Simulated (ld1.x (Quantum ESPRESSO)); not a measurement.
## Building the TM semilocal potential for astatine (BP86, scalar-relativistic).

* Element: astatine (At)
* Generator: ld1.x (Quantum ESPRESSO) 7.5
* Type: norm-conserving Troullier–Martins (semilocal form)
* Functional: BP86
* Relativity: scalar-relativistic
* Frozen core: [Xe] 4f14 5d10
* Valence charge: 7
* Reference configuration: 6s2 6p4.5 (charge +0.5)
* Partial waves: 6p (bound): rc 2.25 bohr; 6s (bound): rc 1.30 bohr
* Local potential: the s channel
* Core correction: Bessel-smoothed model core, default radius (core density twice the valence density)

Poles of the logarithmic derivatives, all-electron (AE) and pseudo (PS). s: poles at -0.6 (AE) and -0.9, 0.1 (PS) Ry. p: poles at 1.4 (AE) and 1.3 (PS) Ry. Test radius 2.46 bohr.

* Cutoffs needed: 140 Ry and 230 Ry (the cutoffs (Ry, on a coarse ladder) from which the occupation-weighted sum of valence levels, in a spherical-Bessel basis at the reference potential, stays within 10 and 1 mRy of its value at 400 Ry)
* Ghost test: no extra level below or beside the all-electron valence levels (p, s tested); the semilocal form is local in each channel, so this says nothing of the separable form that plane-wave codes build from it (spherical-Bessel basis up to 400 Ry, 20 bohr box)
* Largest excitation error: -207 meV (all-electron minus pseudo) for 6s2 6p1, out of 7 test configurations

Run time: the run behind this took 1.8 s of wall time on one thread (processor not recorded).
